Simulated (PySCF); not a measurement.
H2Cl3FGeSi (SMILES F[SiH2][Ge]([Cl])([Cl])[Cl]), singlet, at a GFN2-xTB geometry.

PySCF was given this input:
```python
from pyscf import gto, scf, mcscf, mp
import numpy

mol = gto.M(
    atom='''
Si    2.208981   -0.251512   -0.092994
F     2.786468    1.068145    0.602359
Ge   -0.199825   -0.061797   -0.034921
Cl   -1.094343   -0.102782    1.922003
Cl   -1.036434    1.678596   -0.983954
Cl   -1.101620   -1.725385   -1.071989
H     2.651783   -1.356950    0.737768
H     2.689423   -0.214953   -1.462646
''',
    basis='sto-3g',
    charge=0,
    spin=0,
    verbose=4,
)

mf = scf.RHF(mol)
mf.kernel()
mc = mcscf.CASSCF(mf, 5, 4)
mc.fix_spin_(ss=0.0)
noons, natorbs = mcscf.addons.make_natural_orbitals(mp.MP2(mf).run())
mc.kernel(natorbs)
occ = numpy.linalg.eigvalsh(mc.fcisolver.make_rdm1(mc.ci, mc.ncas, mc.nelecas))[::-1]
ss = mc.fcisolver.spin_square(mc.ci, mc.ncas, mc.nelecas)[0]
print('natural occupations', occ.round(4), ' <S^2>', round(ss, 4))
```

Task: What nuclear repulsion energy does CASSCF(4,5)/STO-3G in PySCF give?

Result: 912.1050 Eh

Task: Estimate the SCF-reference dipole moment that CASSCF(4,5)/STO-3G returns for this input.

Result: 4.71 D

Task: Predict the SCF-reference HOMO energy from CASSCF(4,5)/STO-3G.

Result: -9.66 eV

Task: What natural occupations of the active orbitals does CASSCF(4,5)/STO-3G give?

Result: 1.98, 1.97, 0.03, 0.01, 0.00

Task: Give the SCF-reference Mulliken (on the basis functions themselves) charges in atom order at the level CASSCF(4,5)/STO-3G.

Result: Si1 0.78, F2 -0.31, Ge3 0.77, Cl4 -0.33, Cl5 -0.33, Cl6 -0.34, H7 -0.12, H8 -0.12

Task: Give the total energy at the level CASSCF(4,5)/STO-3G.

Result: -3800.5440 Eh
